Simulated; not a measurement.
`O[SiH](F)[SiH](Cl)Cl` + `[CH3][AlH][Cl]` → `[CH3][Al]([Cl])[SiH](O)F` + `Cl[SiH2]Cl`  (formal exchange of groups at the Si–Si bond)

Program: an electronic-structure code. Geometries: PBE0-D4/def2-TZVP. ΔE: electronic, gas phase. CCSD(T)/CBS adds triple-zeta CCSD(T) − MP2 to the extrapolated MP2 energy (def2 sets, frozen cores). Functionals use def2-TZVPP. B3LYP here is the variant with VWN-RPA as its local correlation; programs differ in this. Each species was taken in one conformer, which may not be the lowest.

`O[SiH](F)[SiH](Cl)Cl`:

Z-matrix (Å, degrees):
```
Si
F 1 1.599
Si 1 2.350 2 106.5
O 1 1.629 2 111.5 3 118.2
H 1 1.476 2 107.9 3 -124.6
Cl 3 2.050 1 109.2 2 -158.2
Cl 3 2.062 1 105.1 2 84.6
H 3 1.479 1 118.1 2 -34.8
H 4 0.960 1 118.2 2 -78.0
```

`[CH3][AlH][Cl]`:

Z-matrix (Å, degrees):
```
C
Al 1 1.938
H 1 1.091 2 112.6
H 1 1.095 2 110.5 3 121.1
H 1 1.095 2 110.6 3 -121.2
Cl 2 2.105 1 119.4 3 0.3
H 2 1.579 1 124.6 3 -179.6
```

`[CH3][Al]([Cl])[SiH](O)F`:

Z-matrix (Å, degrees):
```
C
Al 1 1.944
H 1 1.096 2 109.9
H 1 1.094 2 112.2 3 -119.2
H 1 1.093 2 111.6 3 118.8
Cl 2 2.109 1 118.2 3 -90.5
Si 2 2.473 1 126.1 3 87.6
O 7 1.644 2 113.3 1 -42.0
F 7 1.611 2 106.5 1 78.2
H 7 1.483 2 116.5 1 -162.8
H 8 0.958 7 118.7 2 49.5
```

`Cl[SiH2]Cl`:

```xyz
5

Cl   -0.106   -1.942   -0.266
Si   -0.062    0.063    0.109
Cl    1.019    1.023   -1.330
H     0.595    0.281    1.412
H    -1.446    0.575    0.075
```

(1) Is it downhill or uphill in electronic energy at CCSD(T)/CBS, and by how much? (Best estimate.)

(2) What do these levels give: PBE0-D4, B3LYP-D4, ωB97M-V, B2PLYP, r2SCAN, PBE0, B3LYP, MP2/def2-TZVPP, HF/def2-QZVPP, MP2/def2-QZVPP, MP2/CBS(def2), CCSD/CBS(def2)? (Estimate.)

Largest T1 diagnostic among the species: 0.011.

Results:

(1) Computed: Nearly level: ΔE = +0.03 eV.

(2) The calculation gave: PBE0-D4 0.04, B3LYP-D4 0.06, ωB97M-V 0.06, B2PLYP 0.01, r2SCAN 0.05, PBE0 0.01, B3LYP -0.01, MP2/def2-TZVPP 0.03, HF/def2-QZVPP -0.02, MP2/def2-QZVPP 0.04, MP2/CBS(def2) 0.05, CCSD/CBS(def2) 0.02 eV.

The D4 term adds +0.07 eV with B3LYP and +0.03 eV with PBE0; it sums over pairs of atoms, weighted by their polarisabilities, and B3LYP, whose exchange is more repulsive, gets the larger term.

Wall-clock times of runs on species here (5 to 11 atoms): PBE0-D4/def2-TZVPP single point (4 runs), 2.1 to 4.7 s each on 2 to 4 threads; B3LYP-D4/def2-TZVPP single point (4 runs), 2.7 to 7 s each on 2 to 4 threads; wB97M-V/def2-TZVPP single point (4 runs), 7.5 to 16 s each on 2 to 4 threads; MP2/def2-QZVPP single point (4 runs), 7.5 to 25 s each on 2 to 4 threads; PBE0-D4/def2-TZVP vibrational analysis (2 runs), 25 to 58 s each on 2 threads; CCSD(T)/def2-TZVPP single point (4 runs), 7 s to 4.3 min each on 2 to 4 threads. They ran on Arm Neoverse V1 or Intel Xeon 6975P-C (where recorded). Some hosts were shared with other jobs. The program was a development build.
